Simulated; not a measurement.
A geometry relaxed with B3LYP-D3(BJ)/def2-SVP, charge 0, multiplicity 1:

```xyz
19

H      1.6483    -2.8528     0.3071
C      2.4482    -0.9015     0.1260
H      1.5846     2.4187    -0.2156
C      1.3777    -1.7990     0.1987
H     -0.6601    -2.3937     0.2271
C     -2.2871     1.2924    -0.1622
C     -0.6320    -0.2977     0.0200
C     -2.0384    -0.0967    -0.0210
N     -3.7805    -1.9960     0.1406
H     -0.9472     3.0584    -0.3168
H      3.4249     0.9684    -0.0445
H      3.4417    -1.3571     0.1861
C      0.0063    -1.5280     0.1513
C     -1.0721     1.9815    -0.2122
C     -3.0070    -1.1299     0.0666
H     -3.2801     1.7376    -0.2212
C      1.3464     1.3546    -0.1139
C     -0.0149     1.0494    -0.1041
C      2.4413     0.4916    -0.0120
```

Question: Write the SMILES of this molecule.

Answer: `N#Cc1ccc2cccccc1-2`
